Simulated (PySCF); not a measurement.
C$_{2}$H$_{7}$O (SMILES C[OH+]C), charge +1, singlet, geometry from GFN2-xTB, with bond 8-3 at 1.3 times its length.

Input for PySCF:
```python
from pyscf import gto, scf, dft

mol = gto.Mole()
mol.atom = '''
    C    -0.002231    1.216252   -0.237157
    O     0.062536   -0.002934    0.545532
    C     0.018553   -1.212997   -0.252606
    H     0.037133    2.060339    0.449885
    H     0.874227    1.243769   -0.883843
    H    -0.908753    1.263320   -0.841643
    H     0.072429   -2.064957    0.423650
    H    -1.158791   -1.284342   -1.039281
    H     0.895283   -1.217288   -0.899494
    H    -0.681439   -0.013357    1.183507
'''
mol.basis = '6-31g'
mol.charge = 1
mol.spin = 0
mol.verbose = 4
mol.build()

mf = dft.RKS(mol)
mf.xc = 'b3lyp'
mf.kernel()
```

Problem. What does this run give for the total energy, HOMO energy, HOMO-LUMO gap, Mulliken (on the basis functions themselves) charges in atom order?

Solution. 
| Quantity | Result |
|---|---|
| total energy | -155.250351 Ha |
| HOMO energy | -15.29 eV |
| HOMO-LUMO gap | 9.66 eV |
| Mulliken (on the basis functions themselves) charges in atom order | C1 -0.24, O2 -0.50, C3 -0.22, H4 0.26, H5 0.26, H6 0.24, H7 0.26, H8 0.20, H9 0.26, H10 0.49 |
